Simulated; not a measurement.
Start from `C=C(C)[SiH2][AlH2]` and change one atom or group to get `C=C(C)[SiH2]F`.

PBE0-D4/def2-TZVP geometries, multiplicity 1. Each molecule was computed in one conformer, which needn't be the lowest.

| property | `C=C(C)[SiH2][AlH2]` |
| --- | --- |
| size of the dipole moment (B3LYP/def2-TZVPP) / D | 0.62 |
| LUMO energy (PBE0/def2-TZVPP) / eV | -2.00 |
| size of the dipole moment (PBE/def2-TZVPP) / D | 0.67 |
| HOMO energy (PBE0/def2-TZVPP) / eV | -6.98 |
| LUMO energy (B3LYP/def2-TZVPP) / eV | -2.18 |
| LUMO energy (PBE/def2-TZVPP) / eV | -2.76 |

Q: Give the same properties after the change, and the shifts. (Best estimate.)

A: The calculation gave: 
```csv
property,`C=C(C)[SiH2]F`,shift
size of the dipole moment (B3LYP/def2-TZVPP) / D,1.81,1.19
LUMO energy (PBE0/def2-TZVPP) / eV,-0.37,1.63
size of the dipole moment (PBE/def2-TZVPP) / D,1.77,1.10
HOMO energy (PBE0/def2-TZVPP) / eV,-7.76,-0.78
LUMO energy (B3LYP/def2-TZVPP) / eV,-0.59,1.59
LUMO energy (PBE/def2-TZVPP) / eV,-1.37,1.39
```

With PBE0 the HOMO falls by 0.78 eV and the LUMO rises by 1.63 eV, so the gap widens by about 2.41 eV. PBE moves the HOMO by -0.69 eV and ωB97M-V by -1.00 eV. Dipoles are sizes alone; their direction can turn.

Positive LUMOs are unbound, so they and the gaps depend on the basis.

B3LYP here is the variant with VWN-RPA as its local correlation; programs differ in this.

Wall-clock times of runs on species here (12 to 14 atoms): PBE0-D4/def2-TZVPP single point (2 runs), 1.5 to 2.2 s each; B97M-V/def2-TZVPP single point, 3.8 s; wB97M-V/def2-TZVPP single point (2 runs), 5 to 9 s each; PBE0-D4/def2-TZVP relaxation (2 runs), 22 to 26 s each; PBE0-D4/def2-TZVP vibrational analysis, 98 s. They ran on 4 threads of AMD EPYC 9R45 or Arm Neoverse V2. The hosts were shared with other jobs. The program was a development build.
